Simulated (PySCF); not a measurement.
Gas-phase reaction: Ge(CH3)4 + 2 CHCl2 + 2 C3H5 (allyl) = GeCl4 + 3 C4H8 (1-butene)

Computed with PySCF (xtb for GFN2) and rigid-rotor harmonic-oscillator thermochemistry at 1 bar. † marks an energy on the PBE0/def2-TZVP geometry and frequencies; other levels use their own. Open shells (unrestricted): CHCl2 (multiplicity 2), C3H5 (allyl) (multiplicity 2); the rest are closed-shell singlets. GFN2 has no spin-polarisation term. Ge: all electrons, no relativistic terms. CHCl2: computed as isolated molecules; such fragments, hydroxides, amides, oligomers or adducts are transient or little studied in the gas. Warning, spin contamination: C3H5 (allyl) (HF/def2-TZVP†).

BLYP/def2-TZVP† gives ΔH°(298 K) = -801 kJ.

What do GFN2-xTB, ωB97M-V/def2-TZVP†, HF/def2-TZVP† give?

GFN2-xTB: -1188 kJ; ωB97M-V/def2-TZVP†: -901 kJ; HF/def2-TZVP†: -716 kJ. For scale, ΔH°(298 K) is -801 kJ at this level, -901 kJ at ωB97M-V/def2-TZVP†, and runs from -1188 to -698 kJ over the 18 levels computed.
